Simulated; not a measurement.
Al4+, 9 electrons, occupied as 1s1.75 2s2 2p5 3s0.25 (fractional occupations, a model configuration).

All-electron calculation, Dirac Kohn-Sham, PBE, spin-unpolarised, spherical densities, finite nucleus; open shells are shared between the two j in proportion to 2j + 1; Fermi nuclear charge, rms radius 3.061 fm. Program: a radial shooting solver on a logarithmic mesh with Libxc functionals.

Energy parts (Ry):
| part | energy |
|---|---|
| total | -443.91184 |
| kinetic | 445.02443 |
| electron-nucleus | -1020.04543 |
| Hartree | 162.38483 |
| exchange-correlation | -31.27567 |

Orbitals (lengths in bohr, moments of r in powers of bohr; <r^-3> diverges for s and p1/2; r(max) is where P^2 peaks; r(90%) holds 90 % of the orbital's charge):
orbital,occ.,eigenvalue (Ry),<r^-3>,r(90%),r(max)
1s1/2,1.75,-119.4052,-,0.213,0.07802
2s1/2,2,-13.46481,-,0.931,0.4811
2p1/2,1.66667,-10.77299,-,0.917,0.4051
2p3/2,3.33333,-10.73393,41.95,0.920,0.4065
3s1/2,0.25,-3.71157,-,2.62,1.600
3p1/2,0,-3.09517,-,2.84,1.695
3p3/2,0,-3.08998,5.568,2.85,1.698
3d3/2,0,-2.27062,0.4028,3.19,1.747
3d5/2,0,-2.27026,0.4019,3.19,1.747

The highest occupied level is 3s1/2 at -50.499 eV. The density falls to 0.001 e/bohr^3 at r = 2.45 bohr.

Run time: the run behind this needed 0.07 s on one thread (processor not recorded).
